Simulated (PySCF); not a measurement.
PySCF input for C2H9NSi, SMILES CN(C)[SiH3], B3LYP/def2-TZVP. Geometry optimised at r2SCAN-D4/def2-SVP.

```python
import numpy as np
from pyscf import gto, scf, dft, lo
from pyscf.data import radii
from pyscf.prop.polarizability import rks as pol

mol = gto.M(
    atom='''
    C    -1.14573236   -0.03111753   -1.21169884
    N    -0.37698320    0.15915784   -0.00000000
    C    -1.14573236   -0.03111752    1.21169884
    Si    1.35237891   -0.01190621   -0.00000000
    H    -2.01825225    0.64988484   -1.22902387
    H    -1.53593218   -1.06573972   -1.32243790
    H    -0.53337148    0.19260692   -2.09939982
    H    -2.01825225    0.64988484    1.22902388
    H    -0.53337148    0.19260692    2.09939982
    H    -1.53593218   -1.06573973    1.32243790
    H     1.87081224   -1.42581718    0.00000000
    H     1.87933276    0.64915270    1.23126486
    H     1.87933276    0.64915271   -1.23126485
    ''',
    basis='def2-TZVP',
    charge=0,
    spin=0,
    symmetry=True,
    max_memory=1600,
    verbose=4,
)
mf = dft.RKS(mol, xc='b3lyp').density_fit(auxbasis='def2-universal-jkfit')
mf.grids.level = 3
mf.conv_tol = 1e-10
mf.max_cycle = 100
mf.kernel()
mf.analyze()

dm = mf.make_rdm1()
dma, dmb = (dm[0], dm[1]) if dm.ndim == 3 else (dm / 2, dm / 2)
S, Zs, sl = mol.intor('int1e_ovlp'), mol.atom_charges(), mol.aoslice_by_atom()[:, 2:]
def atom_sum(d, blocks=sl):
    return np.array([d[p0:p1].sum() for p0, p1 in blocks])
pop = {'Mulliken': (atom_sum(np.diag(dma @ S)), atom_sum(np.diag(dmb @ S)))}
for name, c in (('lowdin', lo.orth_ao(mol, 'lowdin', pre_orth_ao=None)), ('meta_lowdin', lo.orth_ao(mol, 'meta_lowdin'))):
    c = S @ c
    pop[name] = (atom_sum(np.diag(c.T @ dma @ c)), atom_sum(np.diag(c.T @ dmb @ c)))
orbo = mf.mo_coeff[:, mf.mo_occ > 0]
c = S @ lo.vec_lowdin(lo.iao.iao(mol, orbo), S)
ref = lo.iao.reference_mol(mol).aoslice_by_atom()[:, 2:]
pop['IAO'] = (atom_sum(np.diag(c.T @ dma @ c), ref), atom_sum(np.diag(c.T @ dmb @ c), ref))
for name, (a, b) in pop.items():
    print(name, 'charges', (Zs - a - b).round(4), 'spin', (a - b).round(4))
PS, RS = (dma + dmb) @ S, (dma - dmb) @ S
mayer = np.array([[(PS[a:b, c:d] * PS[c:d, a:b].T + RS[a:b, c:d] * RS[c:d, a:b].T).sum() for c, d in sl] for a, b in sl])
c = S @ lo.orth_ao(mol, 'lowdin', pre_orth_ao=None)
wa, wb = c.T @ dma @ c, c.T @ dmb @ c
wiberg = np.array([[2 * (wa[a:b, e:f]**2 + wb[a:b, e:f]**2).sum() for e, f in sl] for a, b in sl])
for i in range(mol.natm):
    for j in range(i):
        if max(mayer[i, j], wiberg[i, j]) > 0.1:
            print(f'bond order {mol.atom_symbol(j)}{j + 1}-{mol.atom_symbol(i)}{i + 1}: Mayer {mayer[i, j]:.3f}, Wiberg (Lowdin) {wiberg[i, j]:.3f}')
# multipoles about the centre of nuclear charge
Zn = np.array([gto.charge(mol.atom_pure_symbol(i)) for i in range(mol.natm)])
O = Zn @ mol.atom_coords() / Zn.sum()
R = mol.atom_coords() - O
with mol.with_common_orig(O):
    r, rr = mol.intor('int1e_r'), mol.intor('int1e_rr').reshape(3, 3, mol.nao, mol.nao)
dip = (Zs @ R - np.einsum('xij,ij->x', r, dma + dmb)) * 2.541746473
q2 = np.einsum('a,ax,ay->xy', Zs, R, R) - np.einsum('xyij,ij->xy', rr, dma + dmb)
quad = (1.5 * q2 - 0.5 * np.trace(q2) * np.eye(3)) * 1.3450342
print('dipole / D', dip.round(4), 'traceless quadrupole (Buckingham) / D A', quad.round(4))
# charges fitted to the electrostatic potential on shells of 1.4 to 2.0 van der Waals radii
rv = radii.VDW[Zn]
leb = dft.LebedevGrid.MakeAngularGrid(50)[:, :3]
pts = np.vstack([p for s in (1.4, 1.6, 1.8, 2.0) for i in range(mol.natm) for p in [mol.atom_coord(i) + s * rv[i] * leb]
                 for p in [p[(np.linalg.norm(p[:, None] - mol.atom_coords(), axis=2) >= s * rv - 1e-6).all(1)]]])
A = 1 / np.linalg.norm(pts[:, None] - mol.atom_coords(), axis=2)
V = A @ Zs - np.hstack([np.einsum('gij,ij->g', mol.intor('int1e_grids', grids=p), dma + dmb) for p in np.array_split(pts, 40)])
n = mol.natm
esp = np.linalg.solve(np.block([[A.T @ A, np.ones((n, 1))], [np.ones((1, n)), np.zeros((1, 1))]]), np.r_[A.T @ V, mol.charge])[:n]
print('ESP charges', esp.round(4))
p = pol.Polarizability(mf)
p.max_cycle_cphf = 60
try:
    alpha = p.polarizability()
except RuntimeError as err:
    print('polarisability failed:', err)
```

Log of the run:

```
PySCF version 2.14.0

[INPUT] verbose = 4
[INPUT] num. atoms = 13
[INPUT] num. electrons = 42
[INPUT] charge = 0
[INPUT] spin (= nelec alpha-beta = 2S) = 0
[INPUT] symmetry True subgroup None
[INPUT] Mole.unit = angstrom
[INPUT] Symbol           X                Y                Z      unit          X                Y                Z       unit  Magmom
[INPUT]  1 C     -1.145732360000  -0.031117530000  -1.211698840000 AA   -2.165120372452  -0.058803609373  -2.289778953053 Bohr   0.0
[INPUT]  2 N     -0.376983200000   0.159157840000   0.000000000000 AA   -0.712395001562   0.300764728177   0.000000000000 Bohr   0.0
[INPUT]  3 C     -1.145732360000  -0.031117520000   1.211698840000 AA   -2.165120372452  -0.058803590476   2.289778953053 Bohr   0.0
[INPUT]  4 Si     1.352378910000  -0.011906210000   0.000000000000 AA    2.555625756538  -0.022499476082   0.000000000000 Bohr   0.0
[INPUT]  5 H     -2.018252250000   0.649884840000  -1.229023870000 AA   -3.813944002787   1.228104360107  -2.322518514853 Bohr   0.0
[INPUT]  6 H     -1.535932180000  -1.065739720000  -1.322437900000 AA   -2.902491166106  -2.013956190871  -2.499045447745 Bohr   0.0
[INPUT]  7 H     -0.533371480000   0.192606920000  -2.099399820000 AA   -1.007926019854   0.363974328496  -3.967290685761 Bohr   0.0
[INPUT]  8 H     -2.018252250000   0.649884840000   1.229023880000 AA   -3.813944002787   1.228104360107   2.322518533750 Bohr   0.0
[INPUT]  9 H     -0.533371480000   0.192606920000   2.099399820000 AA   -1.007926019854   0.363974328496   3.967290685761 Bohr   0.0
[INPUT] 10 H     -1.535932180000  -1.065739730000   1.322437900000 AA   -2.902491166106  -2.013956209768   2.499045447745 Bohr   0.0
[INPUT] 11 H      1.870812240000  -1.425817180000   0.000000000000 AA    3.535322764084  -2.694403973900   0.000000000000 Bohr   0.0
[INPUT] 12 H      1.879332760000   0.649152700000   1.231264860000 AA    3.551424213323   1.226720816022   2.326753372201 Bohr   0.0
[INPUT] 13 H      1.879332760000   0.649152710000  -1.231264850000 AA    3.551424213323   1.226720834919  -2.326753353304 Bohr   0.0

nuclear repulsion = 179.247112837759
point group symmetry = Cs
symmetry origin: [-1.79973917e-09 -2.69960875e-09  8.99869565e-10]
symmetry axis x: [ 1.00000000e+00 -1.37192470e-09 -4.57490424e-11]
symmetry axis y: [-1.37192470e-09 -1.00000000e+00  2.02358628e-09]
symmetry axis z: [4.57490452e-11 2.02358628e-09 1.00000000e+00]
num. orbitals of irrep A' = 106
num. orbitals of irrep A" = 78
number of shells = 82
number of NR pGTOs = 273
number of NR cGTOs = 184
basis = def2-TZVP
ecp = {}


[settings echo left out]
init E= -425.960461140126
HOMO (A') = -0.265505324219511  LUMO (A') = -0.0307230131764697  gap/eV = 6.38875
cycle= 1 E= -425.927745360797  delta_E= 0.0327  |g|= 0.383  |ddm|= 2.39
HOMO (A') = -0.151147552405995  LUMO (A') = 0.0249792234312606  gap/eV = 4.79265
cycle= 2 E= -425.885781342804  delta_E= 0.042  |g|= 0.572  |ddm|=  0.8
HOMO (A') = -0.231957386804282  LUMO (A') = 0.0122003803344439  gap/eV = 6.64387
cycle= 3 E= -425.960908836002  delta_E= -0.0751  |g|= 0.0764  |ddm|= 0.536
HOMO (A') = -0.226101176744677  LUMO (A') = 0.010843143482814  gap/eV = 6.44758
cycle= 4 E= -425.961913581279  delta_E= -0.001  |g|= 0.029  |ddm|= 0.052
HOMO (A') = -0.227012373520296  LUMO (A') = 0.0108470396916829  gap/eV = 6.47248
cycle= 5 E= -425.962084465801  delta_E= -0.000171  |g|= 0.00637  |ddm|= 0.0174
HOMO (A') = -0.227130786436348  LUMO (A') = 0.0109305856591746  gap/eV = 6.47798
cycle= 6 E= -425.962093117111  delta_E= -8.65e-06  |g|= 0.000718  |ddm|= 0.00416
HOMO (A') = -0.227134446231169  LUMO (A') = 0.0109305731290945  gap/eV = 6.47808
cycle= 7 E= -425.962093247443  delta_E= -1.3e-07  |g|= 0.000188  |ddm|= 0.00081
HOMO (A') = -0.227108009662224  LUMO (A') = 0.010945239549855  gap/eV = 6.47776
cycle= 8 E= -425.962093256544  delta_E= -9.1e-09  |g|= 3.05e-05  |ddm|= 0.000206
HOMO (A') = -0.227109456305705  LUMO (A') = 0.0109424327430929  gap/eV = 6.47772
cycle= 9 E= -425.962093256756  delta_E= -2.12e-10  |g|= 5.5e-06  |ddm|= 3.52e-05
HOMO (A') = -0.227108914950904  LUMO (A') = 0.010942851813212  gap/eV = 6.47772
cycle= 10 E= -425.962093256768  delta_E= -1.13e-11  |g|= 1.35e-06  |ddm|= 6.9e-06
HOMO (A') = -0.227108926209496  LUMO (A') = 0.0109427549540513  gap/eV = 6.47772
Extra cycle  E= -425.962093256768  delta_E= -4.55e-13  |g|= 1.19e-06  |ddm|= 2.75e-06
converged SCF energy = -425.962093256768
**** SCF Summaries ****
Total Energy =                        -425.962093256768071
Nuclear Repulsion Energy =             179.247112837759090
One-electron Energy =                 -939.774594287064019
Two-electron Energy =                  334.565388192536886
Two-electron Coulomb Energy =          376.678692662241133
DFT Exchange-Correlation Energy =      -42.113304469704246
HOMO-LUMO gap [eV] =                     6.477716188851249
Wave-function symmetry = A'
occupancy for each irrep:     A'   A"
                              14    7
**** MO energy ****
[...]
pop of  0 C 4dxy          0.00016
pop of  0 C 4dyz          0.00006
pop of  0 C 4dz^2         0.00027
pop of  0 C 4dxz          0.00022
pop of  0 C 4dx2-y2       0.00007
pop of  0 C 4f-3          0.00047
pop of  0 C 4f-2          0.00005
pop of  0 C 4f-1          0.00016
pop of  0 C 4f+0          0.00004
pop of  0 C 4f+1          0.00101
pop of  0 C 4f+2          0.00004
pop of  0 C 4f+3          0.00042
pop of  1 N 1s            1.99992
pop of  1 N 2s            1.27544
pop of  1 N 3s            0.00215
pop of  1 N 4s            0.00124
pop of  1 N 5s            0.00010
pop of  1 N 2px           1.27536
pop of  1 N 2py           1.72359
pop of  1 N 2pz           1.11611
pop of  1 N 3px           0.00103
pop of  1 N 3py           0.01658
pop of  1 N 3pz           0.00120
pop of  1 N 4px           0.00119
pop of  1 N 4py           0.00022
pop of  1 N 4pz           0.00006
pop of  1 N 3dxy          0.00120
pop of  1 N 3dyz          0.00049
pop of  1 N 3dz^2         0.00110
pop of  1 N 3dxz          0.00050
pop of  1 N 3dx2-y2       0.00228
pop of  1 N 4dxy          0.00034
pop of  1 N 4dyz          0.00012
pop of  1 N 4dz^2         0.00012
pop of  1 N 4dxz          0.00025
pop of  1 N 4dx2-y2       0.00038
pop of  1 N 4f-3          0.00033
pop of  1 N 4f-2          0.00001
pop of  1 N 4f-1          0.00011
pop of  1 N 4f+0          0.00007
pop of  1 N 4f+1          0.00052
pop of  1 N 4f+2          0.00022
pop of  1 N 4f+3          0.00044
pop of  2 C 1s            1.99989
pop of  2 C 2s            1.02415
pop of  2 C 3s            0.00236
pop of  2 C 4s            0.00074
pop of  2 C 5s            0.00004
pop of  2 C 2px           1.07044
pop of  2 C 2py           1.12394
pop of  2 C 2pz           0.97233
pop of  2 C 3px           0.00241
pop of  2 C 3py           0.00317
pop of  2 C 3pz           0.00371
pop of  2 C 4px           0.00050
pop of  2 C 4py           0.00027
pop of  2 C 4pz           0.00047
pop of  2 C 3dxy          0.00185
pop of  2 C 3dyz          0.00189
pop of  2 C 3dz^2         0.00124
pop of  2 C 3dxz          0.00179
pop of  2 C 3dx2-y2       0.00104
pop of  2 C 4dxy          0.00016
pop of  2 C 4dyz          0.00006
pop of  2 C 4dz^2         0.00027
pop of  2 C 4dxz          0.00022
pop of  2 C 4dx2-y2       0.00007
pop of  2 C 4f-3          0.00047
pop of  2 C 4f-2          0.00005
pop of  2 C 4f-1          0.00016
pop of  2 C 4f+0          0.00004
pop of  2 C 4f+1          0.00101
pop of  2 C 4f+2          0.00004
pop of  2 C 4f+3          0.00042
pop of  3 Si 1s           1.99999
pop of  3 Si 2s           1.99964
pop of  3 Si 3s           1.04655
pop of  3 Si 4s           0.00375
pop of  3 Si 5s           0.00026
pop of  3 Si 2px          1.99985
pop of  3 Si 2py          1.99985
pop of  3 Si 2pz          1.99985
pop of  3 Si 3px          0.56892
pop of  3 Si 3py          0.84768
pop of  3 Si 3pz          0.82752
pop of  3 Si 4px          0.00894
pop of  3 Si 4py          0.00894
pop of  3 Si 4pz          0.00729
pop of  3 Si 5px          0.00156
pop of  3 Si 5py          0.00096
pop of  3 Si 5pz          0.00073
pop of  3 Si 6px          0.00016
pop of  3 Si 6py          0.00007
pop of  3 Si 6pz          0.00008
pop of  3 Si 3dxy         0.02028
pop of  3 Si 3dyz         0.00528
pop of  3 Si 3dz^2        0.00723
pop of  3 Si 3dxz         0.00336
pop of  3 Si 3dx2-y2      0.00786
pop of  3 Si 4dxy         0.00137
pop of  3 Si 4dyz         0.00116
pop of  3 Si 4dz^2        0.00170
pop of  3 Si 4dxz         0.00220
pop of  3 Si 4dx2-y2      0.00156
pop of  3 Si 4f-3         0.00034
pop of  3 Si 4f-2         0.00005
pop of  3 Si 4f-1         0.00080
pop of  3 Si 4f+0         0.00002
pop of  3 Si 4f+1         0.00065
pop of  3 Si 4f+2         0.00006
pop of  3 Si 4f+3         0.00112
pop of  4 H 1s            0.89097
pop of  4 H 2s            0.00381
pop of  4 H 3s            0.00257
pop of  4 H 2px           0.00047
pop of  4 H 2py           0.00032
pop of  4 H 2pz           0.00010
pop of  5 H 1s            0.90616
pop of  5 H 2s            0.00403
pop of  5 H 3s            0.00263
pop of  5 H 2px           0.00014
pop of  5 H 2py           0.00074
pop of  5 H 2pz           0.00013
pop of  6 H 1s            0.88095
pop of  6 H 2s            0.00391
pop of  6 H 3s            0.00248
pop of  6 H 2px           0.00019
pop of  6 H 2py           0.00009
pop of  6 H 2pz           0.00059
pop of  7 H 1s            0.89097
pop of  7 H 2s            0.00381
pop of  7 H 3s            0.00257
pop of  7 H 2px           0.00047
pop of  7 H 2py           0.00032
pop of  7 H 2pz           0.00010
pop of  8 H 1s            0.88095
pop of  8 H 2s            0.00391
pop of  8 H 3s            0.00248
pop of  8 H 2px           0.00019
pop of  8 H 2py           0.00009
pop of  8 H 2pz           0.00059
pop of  9 H 1s            0.90616
pop of  9 H 2s            0.00403
pop of  9 H 3s            0.00263
pop of  9 H 2px           0.00014
pop of  9 H 2py           0.00074
pop of  9 H 2pz           0.00013
pop of  10 H 1s           1.13185
pop of  10 H 2s           0.00350
pop of  10 H 3s           0.00205
pop of  10 H 2px          0.00048
pop of  10 H 2py          0.00417
pop of  10 H 2pz          0.00001
pop of  11 H 1s           1.10580
pop of  11 H 2s           0.00261
pop of  11 H 3s           0.00077
pop of  11 H 2px          0.00053
pop of  11 H 2py          0.00080
pop of  11 H 2pz          0.00279
pop of  12 H 1s           1.10580
pop of  12 H 2s           0.00261
pop of  12 H 3s           0.00077
pop of  12 H 2px          0.00053
pop of  12 H 2py          0.00080
pop of  12 H 2pz          0.00279
 [note: PySCF takes these on meta-Lowdin orbitals]
 ** Mulliken atomic charges  **
charge of    0C =     -0.21522
charge of    1N =     -0.42266
charge of    2C =     -0.21522
charge of    3Si =      0.62237
charge of    4H =      0.10175
charge of    5H =      0.08616
charge of    6H =      0.11179
charge of    7H =      0.10175
charge of    8H =      0.11179
charge of    9H =      0.08616
charge of   10H =     -0.14207
charge of   11H =     -0.11330
charge of   12H =     -0.11330
Dipole moment(X, Y, Z, Debye): -0.93561, -0.14336,  0.00000
Mulliken charges [-0.2611 -0.2169 -0.2611  0.2853  0.1079  0.1011  0.1185  0.1079  0.1185
  0.1011 -0.0767 -0.0624 -0.0624] spin [0. 0. 0. 0. 0. 0. 0. 0. 0. 0. 0. 0. 0.]
lowdin charges [-0.3338 -0.0524 -0.3338  0.2018  0.1111  0.104   0.1184  0.1111  0.1184
  0.104  -0.0591 -0.045  -0.045 ] spin [0. 0. 0. 0. 0. 0. 0. 0. 0. 0. 0. 0. 0.]
meta_lowdin charges [-0.2152 -0.4227 -0.2152  0.6224  0.1017  0.0862  0.1118  0.1017  0.1118
  0.0862 -0.1421 -0.1133 -0.1133] spin [0. 0. 0. 0. 0. 0. 0. 0. 0. 0. 0. 0. 0.]
IAO charges [-0.2841 -0.5092 -0.2841  0.7765  0.1291  0.112   0.1402  0.1291  0.1402
  0.112  -0.1749 -0.1434 -0.1434] spin [0. 0. 0. 0. 0. 0. 0. 0. 0. 0. 0. 0. 0.]
bond order C1-N2: Mayer 0.972, Wiberg (Lowdin) 1.348
bond order C1-C3: Mayer -0.006, Wiberg (Lowdin) 0.185
bond order N2-C3: Mayer 0.972, Wiberg (Lowdin) 1.348
bond order C1-Si4: Mayer 0.025, Wiberg (Lowdin) 0.191
bond order N2-Si4: Mayer 1.142, Wiberg (Lowdin) 1.339
bond order C3-Si4: Mayer 0.025, Wiberg (Lowdin) 0.191
bond order C1-H5: Mayer 0.967, Wiberg (Lowdin) 0.917
bond order C1-H6: Mayer 0.962, Wiberg (Lowdin) 0.923
bond order C1-H7: Mayer 0.969, Wiberg (Lowdin) 0.911
bond order C3-H8: Mayer 0.967, Wiberg (Lowdin) 0.917
bond order C3-H9: Mayer 0.969, Wiberg (Lowdin) 0.911
bond order C3-H10: Mayer 0.962, Wiberg (Lowdin) 0.923
bond order Si4-H11: Mayer 0.923, Wiberg (Lowdin) 0.961
bond order Si4-H12: Mayer 0.948, Wiberg (Lowdin) 0.951
bond order Si4-H13: Mayer 0.948, Wiberg (Lowdin) 0.951
dipole / D [-0.9356 -0.1434  0.    ] traceless quadrupole (Buckingham) / D A [[-0.0592  0.3999 -0.    ]
 [ 0.3999 -1.9909 -0.    ]
 [-0.     -0.      2.0502]]
ESP charges [-0.4748  0.041  -0.4748  0.2289  0.1429  0.1476  0.1564  0.1429  0.1564
  0.1476 -0.0736 -0.0704 -0.0704]
Isotropic polarizability 61.3417798192
Polarizability anisotropy 11.1665935399
```

The calculation finished and met its thresholds.

Cost: around 70 core-seconds (rough).
